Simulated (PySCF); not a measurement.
Molecule: `InChI=1S/C5H10O2/c1-5(7)3-2-4-6/h6H,2-4H2,1H3`.

Geometry (Å), atoms numbered from 1 in this order:
```xyz
17

C     2.041    1.004    0.165
C     0.706    0.772    0.816
O     0.020    1.666    1.247
C     0.281   -0.683    0.908
C    -1.199   -0.837    0.551
C    -1.416   -0.631   -0.950
O    -0.876    0.578   -1.422
H     2.787    0.327    0.574
H     2.355    2.036    0.298
H     1.934    0.798   -0.898
H     0.437   -0.999    1.942
H     0.898   -1.303    0.258
H    -1.769   -0.090    1.109
H    -1.560   -1.828    0.829
H    -2.491   -0.691   -1.178
H    -0.903   -1.414   -1.516
H    -1.251    1.307   -0.912
```

Frames of a GFN2-xTB Langevin trajectory at 400 K; GIAO PBE0/pcSseg-1 shieldings in PySCF 2.14.0 with density-fitted response routines, gas phase, non-relativistic; equivalent atoms averaged within each frame.

Scale: 13C (σ = 186.93 ppm) and 1H (σ = 31.72 ppm) against TMS; 17O (σ = 336.08 ppm) vs H2O (reference shieldings calculated alike). The references are static minima.

**Question.** How do the shifts (ppm) fluctuate along the trajectory?

**Answer.** 
```tsv
time (fs)	C2	C6	C4	C5	C1	O3	O7	H15/H16	H13/H14	H11/H12
250	207.1	70.5	45.3	33.4	29.2	607.6	45.0	4.67	3.25	3.00
425	220.8	54.1	44.9	26.8	36.0	662.4	22.3	2.61	2.34	3.47
625	224.4	74.2	51.7	39.1	40.0	663.2	17.0	4.58	2.39	3.10
800	220.0	71.6	37.8	43.6	47.5	655.0	55.3	4.48	3.08	2.88
1000	225.3	68.2	43.9	39.9	39.9	661.7	71.4	4.14	3.42	3.30
mean of frames	219.5	67.7	44.7	36.6	38.5	650.0	42.2	4.09	2.90	3.15
standard deviation	7.3	7.9	4.9	6.6	6.7	23.9	22.7	0.86	0.50	0.24
```

5 frames give an uncertainty of the mean of about the standard deviation over 2.2 at best, since frames this close in time may not be independent; classical motion lacks zero-point vibration, and the reference would need the same averaging.

Timing: 5 timed runs behind this (PBE0/pcSseg-1 NMR shielding; inputs of 17 atoms) took 19 to 20 s of wall time each (median 20 s), on one thread of Arm Neoverse V1. The hosts were shared with other jobs.
